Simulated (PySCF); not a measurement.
Someone meant to run TPSS/6-31+G* (PySCF) on CH5N2, charge +1, singlet, geometry from GFN2-xTB.

Here is a job for PySCF.
```python
from pyscf import gto, scf, dft

mol = gto.M(
    atom='''
N     1.15005346    0.18768909    0.03795653
C    -0.00449586   -0.40406057    0.15376625
N    -1.14643753    0.13728913   -0.16162779
H     1.23217630    1.13435935   -0.31547988
H     2.00843803   -0.27875558    0.29774756
H    -0.01579806   -1.41983457    0.54032156
H    -1.20752873    1.08081633   -0.52751070
H    -2.01562392   -0.36706970   -0.05197716
''',
    basis='6-31+g*',
    charge=1,
    verbose=3,
)

mf = dft.RKS(mol)
mf.xc = ',tpss'
mf.kernel()
```

What the program printed (banner, timings and long lists left out):

```
converged SCF energy = -130.786526763012
```

### Question
Why isn't this the intended calculation, and what should change?

### Answer
A comma was put ahead of the name, which keeps the correlation part alone. The run ends without an error, but with the wrong result: -130.78653 Eh against -150.40186 Eh for the correct input (19.62 Eh). Signs: functional in use ,tpss in place of tpss. Mend: 'tpss'.
```diff
 mf = dft.RKS(mol)
-mf.xc = ',tpss'
+mf.xc = 'tpss'
 mf.kernel()
```
